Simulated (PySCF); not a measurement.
Donors bound to Al(CH3)3. Gas-phase values, no solvent. One relaxed conformer stands for each flexible species; it need not be the lowest. Strings in code marks are SMILES.

The charge on the central atom (Mulliken) from two functionals at the same geometries (PBE0-D3(BJ)/def2-SVP), both in PySCF: PBE-D3(BJ)/def2-TZVP and M06-2X/def2-TZVP. 

```csv
species,PBE-D3(BJ)/def2-TZVP (e),M06-2X/def2-TZVP (e)
adduct with NH3 ([Al(CH3)3(NH3)]),0.44,0.58
adduct with H2O ([Al(CH3)3(H2O)]),0.48,0.62
adduct with N(CH3)3 ([Al(CH3)3(N(CH3)3)]),0.38,0.55
adduct with O(CH3)2,0.46,0.61
adduct with CO ([Al(CH3)3(CO)]),0.41,0.53
adduct with NCH,0.38,0.52
adduct with CH3CN ([Al(CH3)3(CH3CN)]),0.36,0.50
adduct with H2S ([Al(CH3)3(H2S)]),0.44,0.54
adduct with CH3OH,0.47,0.60
adduct with S(CH3)2 ([Al(CH3)3(S(CH3)2)]),0.47,0.57
```

Over these rows, drawn at random from the members with no instability flagged (it was tested for open shells, ions and some series alone), PBE minus M06-2X: mean -0.13 e, from -0.17 e to -0.10 e.
